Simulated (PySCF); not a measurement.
C7H10OSi.
SMILES with atom numbers: `[CH:1]#[C:2][SiH2:3][O:4]/[CH:5]=[CH:6]\[CH2:7][CH:8]=[CH2:9]` (hydrogens: H10 on C1; H11, H12 on Si3; H13 on C5; H14 on C6; H15, H16 on C7; H17 on C8; H18, H19 on C9)

Method: PBE0-D3(BJ)/def2-SVP geometry optimisation, gas phase (PySCF); density fitting, grid level 1; the optimiser is geomeTRIC in internal coordinates, started from a GFN2-xTB structure with every atom displaced at random (about 0.01 Å).

Step 0: E = -17320.5206 eV
```
atom  x, y, z in Å  |  force x, y, z in eV/Å
C1      4.2989    1.5495   -0.5019    0.741   1.492  -0.104
C2      3.6787    0.5285   -0.4264   -1.328  -2.334   0.080
Si3     2.7135   -1.0567   -0.2854    2.989   0.353  -0.009
O4      1.2004   -0.7772    0.0642   -3.621   0.737   0.984
C5      0.5452   -0.1468    1.0734    0.299   0.050  -0.019
C6     -0.7756   -0.0619    1.1840   -0.214  -0.489  -0.408
C7     -1.7238   -0.6521    0.1928   -0.194   0.733   0.018
C8     -2.4950    0.4497   -0.4807   -0.862  -0.699   0.597
C9     -3.8160    0.6158   -0.3439    0.844   0.071  -0.406
H10     4.8009    2.4822   -0.5716    0.363   0.470  -0.035
H11     2.5693   -1.7240   -1.5524    0.372  -0.518  -0.829
H12     3.3850   -1.8377    0.7885    0.066  -0.176  -0.042
H13     1.1694    0.3209    1.8162    0.562   0.274   0.455
H14    -1.2169    0.4719    2.0265    0.176   0.096   0.109
H15    -1.1722   -1.2197   -0.5554    0.232  -0.303  -0.205
H16    -2.4218   -1.3162    0.7083   -0.210  -0.288   0.050
H17    -1.9150    1.1448   -1.0639    0.344   0.461  -0.412
H18    -4.4327   -0.0558    0.2259   -0.281  -0.521   0.459
H19    -4.3353    1.4101   -0.8495   -0.278   0.591  -0.283
```

Step 1: E = -17320.8037 eV
```
atom  x, y, z in Å  |  force x, y, z in eV/Å
C1      4.2764    1.5576   -0.4885   -0.119  -0.057  -0.019
C2      3.6532    0.5127   -0.4362    0.094  -0.040   0.087
Si3     2.7467   -1.0778   -0.3209   -0.632   0.182   0.112
O4      1.1181   -0.7764    0.0422    0.915  -0.313  -0.482
C5      0.5740   -0.1231    1.0898   -0.205  -0.017   0.025
C6     -0.7522   -0.0311    1.2277   -0.035   0.156   0.197
C7     -1.7487   -0.5925    0.2616    0.025  -0.172  -0.032
C8     -2.5436    0.4714   -0.4315    0.222   0.160  -0.186
C9     -3.8703    0.5754   -0.4285   -0.255  -0.018   0.110
H10     4.8078    2.4910   -0.5430    0.036   0.015  -0.001
H11     2.7867   -1.7755   -1.6344   -0.128   0.074   0.075
H12     3.3518   -1.9388    0.7316    0.043   0.055   0.063
H13     1.2613    0.3237    1.8179    0.050  -0.001  -0.010
H14    -1.1271    0.5222    2.0943    0.004  -0.007  -0.018
H15    -1.1997   -1.1904   -0.4891   -0.074   0.050   0.063
H16    -2.4412   -1.2773    0.7836    0.035   0.006  -0.017
H17    -1.9505    1.2156   -0.9865   -0.068  -0.085   0.082
H18    -4.4976   -0.1429    0.1162    0.051   0.056  -0.050
H19    -4.3883    1.3816   -0.9577    0.041  -0.043   0.002
```

Step 2: E = -17320.8053 eV
```
atom  x, y, z in Å  |  force x, y, z in eV/Å
C1      4.2850    1.5810   -0.4371   -0.055   0.023  -0.021
C2      3.6926    0.5188   -0.3922    0.069  -0.035   0.066
Si3     2.8273   -1.0927   -0.2936   -0.374   0.060   0.050
O4      1.1832   -0.8411   -0.0397   -0.158  -0.166  -0.261
C5      0.5746   -0.1737    0.9685    0.401   0.238   0.414
C6     -0.7443   -0.0438    1.1504    0.062  -0.191  -0.306
C7     -1.8007   -0.5999    0.2450    0.045  -0.043  -0.018
C8     -2.5930    0.4744   -0.4395   -0.027  -0.021  -0.049
C9     -3.9172    0.6120   -0.3654   -0.037   0.051   0.038
H10     4.7937    2.5280   -0.4847    0.017  -0.007   0.003
H11     2.9407   -1.8156   -1.5845   -0.051   0.027   0.015
H12     3.4011   -1.9022    0.8175    0.024   0.046   0.031
H13     1.2623    0.2915    1.6854    0.007   0.057   0.071
H14    -1.0685    0.5423    2.0153    0.054  -0.003  -0.009
H15    -1.3096   -1.2334   -0.5127   -0.005  -0.008  -0.010
H16    -2.4878   -1.2483    0.8165    0.012  -0.003  -0.019
H17    -2.0096    1.1851   -1.0404   -0.021  -0.021   0.031
H18    -4.5323   -0.0738    0.2284    0.027   0.002  -0.014
H19    -4.4408    1.4167   -0.8886    0.008  -0.005  -0.012
```

**Question.** Estimate the geometry and energy of step 3. (The exact step hangs on the optimiser's Hessian estimate; all steps are aligned on step 2, rigid shifts and turns removed.)

**Answer.** E = -17320.8300 eV, largest force 0.186 eV/Å
```
atom  x, y, z in Å  |  force x, y, z in eV/Å
C1      4.2796    1.5617   -0.4305    0.002   0.082  -0.019
C2      3.6709    0.5091   -0.3902    0.061  -0.016   0.025
Si3     2.7742   -1.0835   -0.3053   -0.085  -0.041   0.030
O4      1.1495   -0.8114   -0.0299   -0.037  -0.018  -0.041
C5      0.5904   -0.1367    1.0041   -0.043   0.007   0.032
C6     -0.7325   -0.0286    1.1627    0.009   0.004   0.019
C7     -1.7688   -0.6015    0.2419    0.056   0.058   0.005
C8     -2.5713    0.4650   -0.4472   -0.144  -0.090   0.074
C9     -3.8987    0.5898   -0.3749    0.124   0.035  -0.023
H10     4.8088    2.4982   -0.4735   -0.001  -0.020   0.006
H11     2.8303   -1.7880   -1.6055    0.039  -0.022  -0.042
H12     3.3565   -1.9059    0.7935    0.019   0.018  -0.004
H13     1.2864    0.3269    1.7165   -0.017  -0.006  -0.028
H14    -1.0760    0.5507    2.0237   -0.019   0.010   0.015
H15    -1.2631   -1.2251   -0.5120    0.037  -0.017  -0.029
H16    -2.4505   -1.2622    0.8042   -0.007  -0.003   0.006
H17    -1.9941    1.1841   -1.0390    0.025   0.030  -0.036
H18    -4.5071   -0.1035    0.2136   -0.009  -0.033   0.021
H19    -4.4275    1.3863   -0.9036   -0.011   0.025  -0.011
```

The energy changes by -0.0247 eV. The first-order estimate −F·Δx gives -0.0497 eV and the mean of the old and new forces, exact on a quadratic surface, -0.0243 eV. The step makes an angle of 74° with the force vector and moves no atom by more than 0.116 Å.

What follows is the cost of the whole optimisation. Hardware: Arm Neoverse N1, one thread, shared host. Cost: 8.0 min, 0.76 GiB resident at most.
